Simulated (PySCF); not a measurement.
Bk⁹¹⁺: ionisation energy

Bk⁹¹⁺ [He] 2s2 2p2 (3P) → Bk⁹²⁺ [He] 2s2 2p1 (2P), as a difference of total energies. Computed with PySCF 2.14 in an uncontracted even-tempered set (18 s from 84 bohr⁻², ratio 2.2; 13 p from 110 bohr⁻², ratio 2.2; 5 d from 400 bohr⁻², ratio 2.4; 5 f from 600 bohr⁻², ratio 2.4; 4 g from 890 bohr⁻², ratio 2.4), with scalar relativity by spin-free X2C-1e. Correlated levels: nothing frozen; virtual orbitals above 40 to 60 times the deepest correlated orbital energy dropped. The calculations carry no spin-orbit coupling.

| method | ionisation energy (eV) |
| --- | --- |
| UHF | 31860.0 |
| LDA | 31847.4 |
| PBE | 31856.9 |
| PBE0 | 31858.0 |
| r2SCAN | 31866.3 |
| B97-3 | 31855.7 |
| TPSS | 31858.0 |
| MP2 (all electrons) | 31860.6 |
| SCS-MP2 (all electrons) | 31860.3 |

Spin-orbit coupling is strong in these open shells (close to jj coupling). The scalar numbers leave it out and a first-order estimate fails, so it can dominate the gap to the real levels.

For this ion Breit and QED terms and the two-electron picture change, all absent here, outweigh the differences among the correlated methods.

For comparison: 35500 ± 300 eV (theoretical estimate listed by NIST; NIST Atomic Spectra Database, ionization energies).
